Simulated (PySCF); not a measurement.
# [Tm(Cp)(CH3)2]− at several levels of theory

Computed with PySCF 2.14.0 (density fitting, no spin-orbit coupling) at the geometry relaxed with PBE0:

```xyz
19
[Tm(Cp)(CH3)2]− (singlet in the valence; each metal's 4f electrons, 13 of them, lie in its core potential, out of spins and levels)
Tm    0.0000   -0.0030   -0.5954
C     0.0000    1.2037    2.0396
C    -1.1459    0.3718    2.0433
C    -0.7085   -0.9726    2.0456
C     0.7085   -0.9726    2.0456
C     1.1459    0.3718    2.0433
H     0.0000    2.2964    2.0583
H    -2.1850    0.7069    2.0434
H    -1.3533   -1.8544    2.0604
H     1.3533   -1.8544    2.0604
H     2.1850    0.7069    2.0434
C     2.1526   -0.0007   -2.0656
H     2.1964    0.8856   -2.7374
H     3.1241   -0.0093   -1.5261
H     2.1889   -0.8758   -2.7524
C    -2.1526   -0.0007   -2.0656
H    -2.1889   -0.8758   -2.7524
H    -3.1241   -0.0093   -1.5261
H    -2.1964    0.8856   -2.7374
```

```json
{"level": "PBE0", "basis": "Tm lcecp-0-SVP with ECP59, C def2-SVP, H def2-SVP", "state": "singlet", "HOMO (eV)": "–", "gap (eV)": "–", "charge on Tm1 (e)": "0.60", "population of f-type functions on Tm1 (polarisation alone where 4f lies in the core)": "0.01", "dipole about the centre of mass (D)": "2.15", "largest force component (eV/Å)": "0.02"}
{"level": "TPSSh", "basis": "the same", "state": "singlet", "HOMO (eV)": "–", "gap (eV)": "–", "charge on Tm1 (e)": "0.58", "population of f-type functions on Tm1 (polarisation alone where 4f lies in the core)": "0.01", "dipole about the centre of mass (D)": "2.25", "largest force component (eV/Å)": "0.24"}
{"level": "PBE0", "basis": "Tm lcecp-0-TZVP with ECP59, C def2-TZVP, H def2-TZVP", "state": "singlet", "HOMO (eV)": "–", "gap (eV)": "–", "charge on Tm1 (e)": "1.34", "population of f-type functions on Tm1 (polarisation alone where 4f lies in the core)": "0.01", "dipole about the centre of mass (D)": "2.45", "largest force component (eV/Å)": "0.33"}
```

In the lcecp rows the 4f levels are missing from HOMO and gap, and the state counts the valence alone.

Charges are Mulliken's, which hang on the basis. The relaxation used the grid (50, 194), these runs (75, 302) or, all-electron (x2c bases, spin-free X2C Hamiltonian), (99, 590).

Task: What does PBE with Tm lcecp-0-SVP with ECP59, C def2-SVP, H def2-SVP give here?

Result: state singlet, charge on Tm1 (e) 0.42, population of f-type functions on Tm1 (polarisation alone where 4f lies in the core) 0.01, dipole about the centre of mass (D) 2.00, largest force component (eV/Å) 0.28. Time: 47 s on 4 threads of Intel(R) Xeon(R) Processor @ 2.50GHz (Skylake/Cascade Lake) (shared host), from an already converged density.

No frequency check is given that shows the relaxed geometry to be a minimum. An lcecp potential fixes the number of 4f electrons, so in runs with it no electron can move into or out of that shell.
